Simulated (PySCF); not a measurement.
Predicted microwave data (PBE0/pcSseg-1 in PySCF (dipole) on a GFN2-xTB geometry, gas phase) for one isomer of C6H13NSi:

```
Rotational constants : A = 2766, B = 918.4, C = 757.6 MHz
Dipole components    : |μa| = 0.58 D, |μb| = 0.18 D, |μc| = 0.01 D
Inertial defect      : -65.95 u·Å²
κ                    : -0.84
```

Question: Which structure is it? (One computed conformer of each.)
A. `[CH2:1]=[C:2]([SiH3:3])/[CH:4]=[N:5]\[CH2:6][CH2:7][CH3:8]` with C1–C2–C4–N5 65°, C4–N5–C6–C7 128°, N5–C6–C7–C8 -68°
B. `[CH2:1]=[C:2]([CH3:3])[C@H:4]1[CH2:5][Si@H:6]([NH2:7])[CH2:8]1` with C1–C2–C4–C5 -58°, C5–Si6–N7–H -47° and 94°
C. `[CH3:1]/[CH:2]=[CH:3]/[C@H:4]1[CH2:5][CH2:6][SiH2:7][NH:8]1` with C2–C3–C4–C5 122°, C3–C4–C5–C6 80°, C4–C5–C6–Si7 33°, C5–C6–Si7–N8 -13°, C6–Si7–N8–C4 -11°
D. `[CH3:1]/[CH:2]=[CH:3]\[C@H:4]1[CH2:5][CH2:6][SiH2:7][NH:8]1` with C2–C3–C4–C5 126°, C3–C4–C5–C6 79°, C4–C5–C6–Si7 33°, C5–C6–Si7–N8 -13°, C6–Si7–N8–C4 -11°
E. `[CH:1]#[C:2][C@H:3]([CH3:4])[SiH2:5][NH:6][CH2:7][CH3:8]` with C2–C3–Si5–N6 -55°, C3–Si5–N6–C7 -179°, Si5–N6–C7–C8 -83°

Answer: E. It is C#C[C@H](C)[SiH2]NCC, an asymmetric top, point group C1. The candidates at the same level (rigid rotor, commonest isotopes):

```json
{"SMILES": "C#C[C@H](C)[SiH2]NCC", "A (MHz)": "2766", "B (MHz)": "918.4", "C (MHz)": "757.6", "μa (D)": "0.58", "μb (D)": "0.18", "μc (D)": "0.01", "Δ (u·Å²)": "-65.95", "point group": "C1", "rotor": "asymmetric top"}
{"SMILES": "C=C([SiH3])/C=N\\CCC", "A (MHz)": "2440", "B (MHz)": "996.3", "C (MHz)": "833.5", "μa (D)": "1.00", "μb (D)": "0.12", "μc (D)": "1.44", "Δ (u·Å²)": "-108.04", "point group": "C1", "rotor": "asymmetric top"}
{"SMILES": "C/C=C/[C@H]1CC[SiH2]N1", "A (MHz)": "3537", "B (MHz)": "894.4", "C (MHz)": "842.7", "μa (D)": "0.98", "μb (D)": "0.07", "μc (D)": "0.02", "Δ (u·Å²)": "-108.24", "point group": "C1", "rotor": "near-prolate asymmetric top"}
{"SMILES": "C/C=C\\[C@H]1CC[SiH2]N1", "A (MHz)": "3747", "B (MHz)": "949.3", "C (MHz)": "879.4", "μa (D)": "0.97", "μb (D)": "0.10", "μc (D)": "0.01", "Δ (u·Å²)": "-92.58", "point group": "C1", "rotor": "near-prolate asymmetric top"}
{"SMILES": "C=C(C)[C@H]1C[Si@H](N)C1", "A (MHz)": "4341", "B (MHz)": "907.2", "C (MHz)": "878.8", "μa (D)": "0.91", "μb (D)": "1.28", "μc (D)": "0.74", "Δ (u·Å²)": "-98.44", "point group": "C1", "rotor": "near-prolate asymmetric top"}
```

`C=C([SiH3])/C=N\CCC` has A 12 % too low; `C=C(C)[C@H]1C[Si@H](N)C1` has A 57 % too high; `C/C=C\[C@H]1CC[SiH2]N1` has A 35 % too high; `C/C=C/[C@H]1CC[SiH2]N1` has A 28 % too high. No structure here is proved a minimum.

Cost: 5 timed runs behind this (PBE0/pcSseg-1 NMR shielding; inputs of 21 atoms) needed 31 to 93 s of wall time each (median 83 s), on one thread of Arm Neoverse N1 or Intel Xeon at 2.5 GHz (where recorded). Some hosts were shared with other jobs, which can slow a run.
